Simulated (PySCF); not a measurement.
Isomers of C8H8O2, one GFN2-xTB conformer each. Single-point energies are computed at PBE0/pcSseg-1 (PySCF, gas phase, no added dispersion term), electronic only.

| SMILES | GFN2-xTB relative energy (kcal/mol) |
| --- | --- |
| O=c1cccc(CO)cc1 | 47.7 |
| c1ccc2c(c1)OCCO2 | 0.0 |
| CC#CC1C(=O)CCC1=O | 44.2 |
| COC(=O)c1ccccc1 | 4.6 |

Conformers: `[O:1]=[c:2]1[cH:3][cH:4][cH:5][c:6]([CH2:7][OH:8])[cH:9][cH:10]1` with C5–C6–C7–O8 -16°, C6–C7–O8–H -64°; `[cH:1]1[cH:2][cH:3][c:4]2[c:5]([cH:6]1)[O:7][CH2:8][CH2:9][O:10]2` with C4–C5–O7–C8 -15°, C5–O7–C8–C9 45°, O7–C8–C9–O10 -63°, C8–C9–O10–C4 45°; `[CH3:1][C:2]#[C:3][CH:4]1[C:5](=[O:6])[CH2:7][CH2:8][C:9]1=[O:10]` with C3–C4–C5–O6 89°, C4–C5–C7–C8 -17°, C5–C7–C8–C9 3°, C7–C8–C9–O10 -169°; `[CH3:1][O:2][C:3](=[O:4])[c:5]1[cH:6][cH:7][cH:8][cH:9][cH:10]1` with C1–O2–C3–O4 0°, O2–C3–C5–C6 180°.

Problem. What does PBE0/pcSseg-1 give for the same structures?

Solution. 
```tsv
SMILES	PBE0/pcSseg-1 E (Eh)	PBE0/pcSseg-1 (kcal/mol)	GFN2-xTB (kcal/mol)	point group
COC(=O)c1ccccc1	-459.55138	0.0	4.6	Cs
c1ccc2c(c1)OCCO2	-459.51978	19.8	0.0	C2
O=c1cccc(CO)cc1	-459.48535	41.4	47.7	C1
CC#CC1C(=O)CCC1=O	-459.46444	54.6	44.2	–
```

GFN2-xTB puts c1ccc2c(c1)OCCO2 lowest instead; measured from each level's own lowest isomer, the values differ by up to 19.8 kcal/mol (c1ccc2c(c1)OCCO2: 0.0 against 19.8). As drawn, the lowest has an aromatic ring and a C(=O)–O unit, which the highest lacks; the highest has a C≡C bond, which the lowest lacks.

Problem. Which frontier levels, dipoles and rotational constants go with these structures?

Solution. 
| SMILES | HOMO (eV, PBE0/pcSseg-1) | LUMO (eV) | dipole (D) | A, B, C (MHz) |
| --- | --- | --- | --- | --- |
| COC(=O)c1ccccc1 | -7.62 | -1.36 | 1.93 | 3558, 851.2, 689.9 |
| c1ccc2c(c1)OCCO2 | -6.27 | -0.07 | 1.54 | 2941, 1245, 898.1 |
| O=c1cccc(CO)cc1 | -6.90 | -2.31 | 3.70 | 3258, 813.3, 663.3 |
| CC#CC1C(=O)CCC1=O | -6.97 | -1.40 | 2.93 | 1677, 1054, 799.0 |

Run times: 4 timed runs behind this (PBE0/pcSseg-1 NMR shielding; inputs of 18 atoms) took 30 s to 3.5 min of wall time each, on one thread of Intel Xeon at 2.5 GHz or Intel Xeon at 2.7 GHz (where recorded). Some hosts were shared with other jobs.
